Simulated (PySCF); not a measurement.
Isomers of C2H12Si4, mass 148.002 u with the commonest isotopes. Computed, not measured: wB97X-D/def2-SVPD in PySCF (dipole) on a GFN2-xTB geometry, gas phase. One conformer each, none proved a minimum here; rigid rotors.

Problem. Order these by rotational constant C, largest first.
A. `C[Si]1(C)[SiH2][SiH2][SiH2]1`
B. `C[Si@@H]1[SiH2]C[Si@H]1[SiH3]`
C. `C[C@H]1[SiH2][Si@@H]([SiH3])[SiH2]1`

Solution. A (898.3 MHz), C (786.9 MHz), B (703.7 MHz).

Problem. Order these by out-of-plane moment Σ m c² = (Ia + Ib − Ic)/2, smallest first.
A. `C[Si@@H]1[SiH2]C[Si@H]1[SiH3]`
B. `C[C@H]1[SiH2][Si@@H]([SiH3])[SiH2]1`
C. `C[Si]1(C)[SiH2][SiH2][SiH2]1`

Solution. A (43.68 u·Å²), B (79.60 u·Å²), C (85.81 u·Å²).

Problem. Order these by rotational constant A, largest first.
A. `C[C@H]1[SiH2][Si@@H]([SiH3])[SiH2]1`
B. `C[Si@@H]1[SiH2]C[Si@H]1[SiH3]`
C. `C[Si]1(C)[SiH2][SiH2][SiH2]1`

Solution. A (2142 MHz), B (2016 MHz), C (1844 MHz).

| SMILES | point group | Ia (u·Å²) | Ib (u·Å²) | Ic (u·Å²) | κ | μa (D) | μb (D) | μc (D) |
| --- | --- | --- | --- | --- | --- | --- | --- | --- |
| C[C@H]1[SiH2][Si@@H]([SiH3])[SiH2]1 | Cs | 235.93 | 565.48 | 642.21 | -0.84 | 0.56 | 0.00 | 0.04 |
| C[Si@@H]1[SiH2]C[Si@H]1[SiH3] | C1 | 250.72 | 554.83 | 718.19 | -0.68 | 0.56 | 0.28 | 0.38 |
| C[Si]1(C)[SiH2][SiH2][SiH2]1 | C2v | 274.00 | 460.22 | 562.60 | -0.58 | 1.31 | 0.00 | 0.01 |

Timing: 3 timed runs behind this (TDDFT wB97X-D/def2-SVPD; inputs of 18 atoms) took 1.7 to 2.3 min of wall time each, on one thread of Arm Neoverse N1 or Intel Xeon at 2.5 GHz. The hosts were shared with other jobs.
